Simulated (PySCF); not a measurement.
Al(F)2(Cl)(NH3) (AlClF2H3N), SMILES N.[F][Al]([F])[Cl] (of its parts, which are bonded in the computed structure), neutral, multiplicity 1.

Coordinates come from a B3LYP-D3(BJ)/def2-SVP optimisation.

Method: PySCF with B3LYP/def2-TZVP.

Symmetry labels are those of the subgroup Cs that the program uses (full group Cs).

Problem. List the valence orbital energies around the gap with their symmetry. (An estimate is asked for; the answer gives what the named calculation found.)

Solution. 
| orbital | symmetry | energy (eV) |
|---|---|---|
| HOMO−7 | A" | -11.59 |
| HOMO−6 | A' | -11.05 |
| HOMO−5 | A' | -10.57 |
| HOMO−4 | A" | -10.56 |
| HOMO−3 | A" | -10.38 |
| HOMO−2 | A' | -9.82 |
| HOMO−1 | A' | -8.64 |
| HOMO | A" | -8.53 |
| LUMO | A' | -0.90 |
| LUMO+1 | A' | 0.88 |
| LUMO+2 | A' | 1.21 |
| LUMO+3 | A" | 1.25 |
